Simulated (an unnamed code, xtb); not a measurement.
# Isomers of CH9GeNSi in order of energy

4 gas-phase structures of CH9GeNSi, from a drawn sample of its isomers (lower ones may exist). Each was relaxed with GFN2-xTB; where two conformers were screened, the lower at r2SCAN-D4/def2-SVP//GFN2-xTB is listed:

A. `[CH3][Ge@@H]([NH2])[SiH3]`, a singlet
B. `C[Si@@H](N)[GeH3]`, a singlet
C. `[CH3][GeH2][SiH2]N`, a singlet
D. `C[SiH2][GeH2][NH2]`, a singlet

Q: Which do you expect lowest at r2SCAN-D4/def2-SVP//GFN2-xTB, and how would the others follow?

A: Calculated order at r2SCAN-D4/def2-SVP//GFN2-xTB: B (0.000), C (0.208), D (0.468), A (0.538) eV.

Energies above the lowest of each column, in eV; the last columns are at r2SCAN-D4/def2-SVP geometries:

```csv
structure,GFN2-xTB,HF/STO-3G,r2SCAN-D4/def2-SVP//GFN2-xTB,r2SCAN-D4/def2-SVP,CCSD(T)/def2-SVP + ΔMP2/def2-TZVPP
B,0.121,0.000,0.000,0.000,0.000
C,0.000,0.201,0.208,0.239,0.167
D,0.396,0.219,0.468,0.496,0.486
A,0.334,0.277,0.538,0.589,0.514
```

CCSD(T)/def2-SVP + ΔMP2/def2-TZVPP puts B lowest; GFN2-xTB picks C. Flexible structures stand in one conformer each, not always the lowest. B keeps a small imaginary mode. ΔMP2 is the change of the MP2 energy from the smaller to the larger basis.

Over these structures GFN2-xTB departs from r2SCAN-D4/def2-SVP//GFN2-xTB by 0.115 eV on average once a common shift is removed. The r2SCAN-D4/def2-SVP//GFN2-xTB energy: about 1.4 s on a shared host (unnamed code, xtb 6.7.1).
